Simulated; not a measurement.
Results of a calculation; reference values are marked as such.
No87+, 15 electrons, occupied as [Ne] 3s2 3p3. Level of theory: scalar-relativistic Kohn-Sham, exchange-only LDA, spin-polarised, spherical densities, point nucleus; open shells are filled with parallel spins first (spin-orbit coupling, left out, can overturn this in heavy ions) (a radial shooting solver on a logarithmic mesh with Libxc functionals).

Unscreened Slater integrals over Kohn-Sham orbitals (cm^-1). They are taken over the spin-up orbitals. Empty in this configuration: 3d.

| integral | value |
|---|---|
| F0(3p,3p) | 1609100 |
| F2(3p,3p) | 796050 |
| F0(3p,3s) | 1632000 |
| G1(3p,3s) | 1058600 |
| F0(3p,2p) | 2134200 |
| F2(3p,2p) | 557200 |
| G0(3p,2p) | 228690 |
| G2(3p,2p) | 252970 |
| F0(3p,2s) | 2107600 |
| G1(3p,2s) | 186960 |
| F0(3p,3d) | 1676500 |
| F2(3p,3d) | 801970 |
| G1(3p,3d) | 844700 |
| G3(3p,3d) | 570240 |
| F0(3s,3s) | 1660300 |
| F0(3s,2p) | 2158000 |
| G1(3s,2p) | 236920 |
| F0(3s,2s) | 2147600 |
| G0(3s,2s) | 193700 |
| F0(3s,3d) | 1709400 |
| G2(3s,3d) | 717300 |
| F0(2p,2p) | 4318800 |
| F2(2p,2p) | 2019700 |
| F0(2p,2s) | 4192200 |
| G1(2p,2s) | 2470600 |
| F0(2p,3d) | 2267500 |
| F2(2p,3d) | 699910 |
| G1(2p,3d) | 670350 |
| G3(2p,3d) | 385870 |
| F0(2s,2s) | 4137800 |
| F0(2s,3d) | 2263200 |
| G2(2s,3d) | 528990 |
| F0(3d,3d) | 1800900 |
| F2(3d,3d) | 935950 |
| F4(3d,3d) | 606820 |

Derived for the open shells (J is the average intra-shell exchange parameter used in DFT+U). 3p: J = F2/5 = 159200 cm^-1.

Time and hardware: the calculation behind this took 0.14 s (wall time) on one thread (processor not recorded).
